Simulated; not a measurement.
Exchange energies: the exact (Fock) value of the Kohn-Sham orbitals and density-functional approximations, as 100 (|E| - |E exact|)/|E exact|, negative where the magnitude is too small. Species: Rb [Kr] 5s1; Xe [Xe]. Method: non-relativistic Kohn-Sham, LDA (Slater exchange, Perdew-Wang correlation), spin-polarised, spherical densities, point nucleus; computed with a radial shooting solver on a logarithmic mesh with Libxc functionals. Every spin shell is full or empty, so the densities are truly spherical. Functionals are evaluated on that one density, not self-consistently.

| functional | Rb | Xe |
|---|---|---|
| exact (hartree) | -97.7368 | -178.945 |
| LDA | -5.46 | -4.71 |
| PBE | -0.40 | -0.43 |
| RPBE | -0.16 | -0.26 |
| AM05 | -5.03 | -4.41 |
| B86b | +0.07 | -0.02 |
| TPSS | -0.11 | -0.33 |
| SCAN | +0.25 | +0.15 |
| MVS | +0.04 | +0.05 |

Time and hardware: of two timed runs behind this, the shorter took 0.23 s of wall time and the longer 0.27 s, on one thread (processor not recorded).
